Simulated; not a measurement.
Calculated with an electronic-structure code (gas phase, PBE0-D4/def2-TZVP geometries, no zero-point term in ΔE). CCSD(T)/CBS adds triple-zeta CCSD(T) − MP2 to the extrapolated MP2 energy (def2 sets, frozen cores). This one scheme is used for every species. Functionals use def2-TZVPP. def2 core potentials past Kr. For Nb outer-core shells are correlated without core-valence functions, which leaves a few kJ/mol of doubt a bond. Each species was taken in one conformer, which may not be the lowest.

Consider the ligand exchange at the Nb–O bond: `[CH3][Nb](=[NH])([OH])[Cl]` + H–F → `[CH3][Nb](=[NH])([F])[Cl]` + H₂O.

CCSD(T)/CBS gives -44.4 kJ/mol.

Another level gave -50.3 kJ/mol. Which?
A. ωB97M-V/def2-TZVPP
B. MP2/def2-TZVPP
C. B97M-V/def2-TZVPP
D. CCSD(T)/def2-TZVPP

A. ωB97M-V -50.3, MP2/def2-TZVPP -40.5, B97M-V -55.4, CCSD(T)/def2-TZVPP -44.5 kJ/mol.

What do rigid-rotor, harmonic-oscillator terms from PBE0-D4/def2-TZVP frequencies (298.15 K, 1 bar) make of the CCSD(T)/CBS value? (Best estimate.)

The calculation gave: ΔZPE = +4.8 kJ/mol, ΔH = -40.7 kJ/mol, ΔS = 2 J/(mol·K), ΔG = -41.2 kJ/mol.

Largest T1 diagnostic among the species: 0.020, so the coupled-cluster value is less sure than usual.

From BLYP to BHLYP (50 % exact exchange), in def2-TZVPP and without D4, ΔE moves by +3.6 kJ/mol. In def2-TZVPP, CCSD(T) changes the Hartree–Fock value by +8.5 kJ/mol (the triples alone add +1.4 kJ/mol) and MP2 changes it by +12.5 kJ/mol.

CCSD(T)/CBS has its own doubt, a few kJ/mol and more with outer-core shells, so smaller differences from it don't rank the levels.

Wall-clock times of runs on species here (2 to 10 atoms): PBE0-D4/def2-TZVPP single point (4 runs), 0.15 to 5.5 s each; B97M-V/def2-TZVPP single point (4 runs), 0.45 to 19 s each; wB97M-V/def2-TZVPP single point (4 runs), 0.55 to 24 s each; PBE0-D4/def2-TZVP relaxation (4 runs), 0.76 to 40 s each; CCSD(T)/def2-TZVPP single point (4 runs), 0.25 s to 8.3 min each; PBE0-D4/def2-TZVP vibrational analysis (4 runs), 0.8 s to 3.8 min each. They ran on 2 to 4 threads (processor not recorded). The program was a development build.
